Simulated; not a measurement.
Question: All-electron calculation, scalar-relativistic Kohn-Sham, LDA (Slater exchange, Perdew-Wang correlation), spin-polarised, spherical densities, finite nucleus; open shells are filled with parallel spins first (spin-orbit coupling, left out, can overturn this in heavy ions); Fermi nuclear charge, rms radius of each element as measured or else 0.836 A^(1/3) + 0.57 fm. Program: a radial shooting solver on a logarithmic mesh with Libxc functionals. Response by self-consistent Sternheimer equations with the Hartree and adiabatic LDA kernel, the relativistic mass of each level held fixed and spin-orbit coupling left out. For heavy and open-shell atoms this level of theory can miss by tens of per cent. Rank Ga2+, Sb, Hf+, Be, Bh+, Ne, Pa, Pb3+ (NIST ground configurations) by static dipole polarisability, largest first.

Answer: Pa 153.7, Hf+ 48.97, Sb 47.31, Be 43.78, Bh+ 31.20, Ga2+ 8.893, Pb3+ 8.271, Ne 3.057 bohr^3.

Timing: 8 timed runs behind this took 0.28 to 4.1 s of wall time each (median 2.6 s), on one thread (processor not recorded).
